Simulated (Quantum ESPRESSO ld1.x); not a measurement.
Th V, configuration [Rn].

Method: non-relativistic Kohn-Sham, PBE, spin-unpolarised, spherical densities, point nucleus; relativity is left out, which matters for an element this heavy; computed with ld1.x of Quantum ESPRESSO 7.5.

Energy parts (Ry):
| part | energy |
|---|---|
| total | -48722.391 |
| kinetic | 48712.485 |
| electron-nucleus | -115354.066 |
| Hartree | 18756.398 |
| exchange-correlation | -837.209 |

Orbitals (lengths in bohr, moments of r in powers of bohr; r(max) is where P^2 peaks; r(90%) holds 90 % of the orbital's charge):
orbital  occ.  eigenvalue (Ry)      <r^2>  r(max)  r(90%)      <r>
1s          2         -7055.63  0.0003772   0.011  0.0299  0.01680
2s          2         -1219.71   0.005804   0.061   0.108  0.07040
2p          6         -1179.13   0.004264   0.047  0.0957  0.05938
3s          2         -306.717    0.03511   0.163   0.256   0.1756
3p          6         -286.983    0.03207   0.153   0.248   0.1666
3d         10         -250.128    0.02433   0.120   0.223   0.1445
4s          2         -78.1521     0.1594   0.358   0.536   0.3765
4p          6         -69.1334     0.1605   0.355   0.542   0.3765
4d         10         -52.3516     0.1606   0.344   0.552   0.3739
4f         14         -29.1989     0.1548   0.293   0.563   0.3637
5s          2         -19.0003     0.6868   0.741    1.11   0.7847
5p          6         -15.5803     0.7540   0.765    1.16   0.8205
5d         10         -9.64908     0.9572   0.829    1.33   0.9192
6s          2         -4.97516      3.187    1.58    2.38    1.694
6p          6         -3.96518      3.863    1.72    2.64    1.863

The highest occupied level is 6p at -53.949 eV. The density falls to 0.001 e/bohr^3 at r = 3.58 bohr. For comparison, the ionisation energy in NIST's Atomic Spectra Database is 58 eV (theoretical). In exact Kohn-Sham theory the highest level is minus the ionisation energy, but local and semilocal functionals leave it too shallow, through self-interaction and a potential that decays too fast; potentials with the right tail come closer.

Run time: the run behind this took 0.82 s of wall time on one thread (processor not recorded).
